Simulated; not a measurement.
A set of 12 reactions (ligand exchange), with CCSD(T)/CBS values in kJ/mol:

| reaction | ΔE |
| --- | --- |
| `C[Si](C)(Cl)C#N` + H–F → `C[Si](C)(F)C#N` + HCl | -38.4 |
| `[F][Zn][CH2]BCl` + `BC(O)O` → `BC(O)OBCl` + `[CH3][Zn][F]` | -87.5 |
| `[SiH3][O][GaH2]` + `CCN` → `CC[NH][GaH2]` + `O[SiH3]` | 24.3 |
| `[OH][Al]([F])[CH2]CF` + H₂S → `[OH][Al]([F])[SH]` + `CCF` | -108.8 |
| `[BH2][InH][F]` + H₂S → `[F][InH][SH]` + BH₃ | -95.5 |
| `[SiH3][GeH2][GeH2][GeH3]` + HCl → `[SiH3][GeH2][Cl]` + `[GeH3][GeH3]` | -23.3 |
| `O[SiH2][CH2][SnH3]` + H₂S → `[SH][SnH3]` + `C[SiH2]O` | -64.7 |
| `[SiH3]O[SiH](S)Cl` + HCl → `[SiH3]O[SiH](Cl)Cl` + H₂S | -42.2 |
| `N=[CH][GeH2][CH2]Cl` + NH₃ → `[NH2][GeH2][CH2]Cl` + `C=N` | -22.4 |
| `C=C([SiH3])[SiH3]` + `N=C=O` → `O=C=N[SiH3]` + `C=C[SiH3]` | -81.7 |
| `[NH2][Mo](=[S])(=[S])[Cl]` + NH₃ → `[NH2][Mo]([NH2])(=[S])=[S]` + HCl | 75.1 |
| `[SiH3][CH2][GaH2]` + `N=C([SiH3])S` → `N=C([SiH3])S[SiH3]` + `[CH3][GaH2]` | -38.5 |

Gas-phase electronic energies from the program, PBE0-D4/def2-TZVP geometries. CCSD(T)/CBS adds triple-zeta CCSD(T) − MP2 to the extrapolated MP2 energy (def2 sets, frozen cores). This one scheme is used for every species. Functionals use def2-TZVPP. B3LYP here is the variant with VWN-RPA as its local correlation; programs differ in this. def2 core potentials past Kr. For Ga, Ge, In, Mo, Sn outer-core shells are correlated without core-valence functions, which leaves a few kJ/mol of doubt a bond. Scalar relativity is left out up to krypton. One conformer a species, not always the lowest. Close contacts that the SMILES don't draw, and that count in the energies: O···B 1.66 Å in `BC(O)O`; O···B 1.70 Å in `BC(O)OBCl`.

**Question.** Give the mean, mean absolute and largest difference (level minus CCSD(T)/CBS, kJ/mol) for: PBE-D4, PBE0-D4, ωB97X-V, ωB97M-V, B2PLYP, r2SCAN, B3LYP, HF/def2-TZVPP, SCS-MP2/def2-TZVPP, CCSD/def2-TZVPP, CCSD(T)/def2-TZVPP, HF/def2-QZVPP, MP2/def2-QZVPP, SCS-MP2/def2-QZVPP. (Best estimate.)

**Answer.** The program gave:
| level | mean | mean absolute | largest |
| --- | --- | --- | --- |
| PBE-D4 | 2.7 | 5.4 | 11.9 |
| PBE0-D4 | 0.9 | 3.3 | -6.9 |
| ωB97X-V | -2.4 | 4.1 | -10.8 |
| ωB97M-V | -1.5 | 3.3 | -8.1 |
| B2PLYP | -3.1 | 4.7 | -11.0 |
| r2SCAN | -2.1 | 3.2 | -10.3 |
| B3LYP | -4.8 | 6.7 | -15.7 |
| HF/def2-TZVPP | -11.8 | 16.1 | -33.7 |
| SCS-MP2/def2-TZVPP | -0.7 | 4.0 | 12.1 |
| CCSD/def2-TZVPP | -1.1 | 3.7 | -7.3 |
| CCSD(T)/def2-TZVPP | 0.4 | 2.0 | -4.1 |
| HF/def2-QZVPP | -12.0 | 16.5 | -35.7 |
| MP2/def2-QZVPP | 1.2 | 3.3 | 20.3 |
| SCS-MP2/def2-QZVPP | -1.2 | 4.4 | 14.4 |

The largest T1 diagnostic in the set is 0.025, for `[NH2][Mo]([NH2])(=[S])=[S]` (customary mark 0.02).

CCSD(T)/CBS is a level of theory with its own doubt, and the functionals carry their triple-zeta basis error, so these figures describe this set and don't rank the functionals.

Wall times of runs on species here (2 to 14 atoms): PBE-D4/def2-TZVPP single point (41 runs), 0.2 to 6.5 s each on 2 to 4 threads, plus one NVIDIA H100 GPU for one of the runs; wB97X-V/def2-TZVPP single point (41 runs), 0.4 to 20 s each on 2 to 4 threads, plus one NVIDIA H100 GPU for one of the runs; MP2/def2-QZVPP single point (29 runs), 4.3 to 59 s each on 2 to 4 threads, plus one NVIDIA H100 GPU for one of the runs; PBE0-D4/def2-TZVP vibrational analysis (34 runs), 1.2 s to 6.2 min each on 2 to 4 threads, plus one NVIDIA H100 GPU for one of the runs. They ran on various AMD EPYC, Arm Neoverse and Intel Xeon processors (where recorded). Some hosts and some GPUs were shared, and the program was a development build.
